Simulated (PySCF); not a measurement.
Spectrum to structure. Method: PySCF 2.14.0, density-fitted response routines, TDDFT CAM-B3LYP/def2-SVPD, vertical, gas phase, core orbitals frozen in the response. Geometries: PBE0-D3(BJ)/def2-SVP, one conformer each.

```tsv
state	E (eV)	f	main configurations (H = HOMO, L = LUMO)
S1	4.18	0.0004	H→L (90%)
S2	6.50	0.047	H-1→L (92%)
S3	6.75	0.053	H-2→L (87%)
S4	7.40	0.016	H→L+1 (52%), H→L+2 (26%)
S5	7.65	0.015	H-3→L (62%), H-4→L (23%)
S6	7.91	0.0012	H-4→L (45%), H-3→L (26%)
S7	8.03	0.033	H→L+2 (25%), H-1→L+1 (21%), H→L+1 (19%)
S8	8.08	0.081	H→L+3 (67%)
S9	8.15	0.011	H→L+4 (53%), H→L+2 (14%)
S10	8.26	0.0038	H-1→L+1 (53%), H→L+1 (9%)
```

Triplets computed (Tamm–Dancoff): 3.60, 5.44, 6.43, 6.75 eV.

Question: Which structure fits? All have the formula C7H9FO.
A. `C#C[C@@H]1CC[C@]1(F)OC`
B. `CC#C[C@]1(F)CCOC1`
C. `O=C[C@@]12CC[C@@H]1C[C@@H]2F`
D. `C=C[C@H]1CCC(F)=CO1`

Answer: C. Its S1, at 4.18 eV, is the lowest among the candidates; the nearest of the others has S1 at 5.82 eV. S1 is HOMO→LUMO (90%). Löwdin shares by element: HOMO oxygen 49%, carbon 27% or more, hydrogen 8% or more (atoms not listed hold the other 16%); LUMO carbon 51% or more, oxygen 30% (atoms not listed hold the other 19%). At the same level the other candidates give, for their lowest levels:
- `C#C[C@@H]1CC[C@]1(F)OC`: 6.37 eV (f 0.000); 6.61 eV (f 0.003); 6.62 eV (f 0.004); 7.51 eV (f 0.034); 7.68 eV (f 0.036); T1 5.25 eV; HOMO -8.95, LUMO 1.33 eV
- `CC#C[C@]1(F)CCOC1`: 6.18 eV (f 0.000); 6.64 eV (f 0.001); 6.83 eV (f 0.000); 7.08 eV (f 0.012); 7.19 eV (f 0.006); T1 5.27 eV; HOMO -8.85, LUMO 1.06 eV
- `C=C[C@H]1CCC(F)=CO1`: 5.82 eV (f 0.028); 6.21 eV (f 0.005); 6.44 eV (f 0.062); 6.65 eV (f 0.124); 7.07 eV (f 0.006); T1 4.08 eV; HOMO -7.65, LUMO 0.95 eV

Conformer computed: `[O:1]=[CH:2][C@@:3]12[CH2:4][CH2:5][C@@H:6]1[CH2:7][C@@H:8]2[F:9]`: O1–C2–C3–C4 158°.

Run times: 4 timed runs behind this (TDDFT CAM-B3LYP/def2-SVPD; inputs of 18 atoms) took 4.5 to 12 min of wall time each, on one thread (processor not recorded).
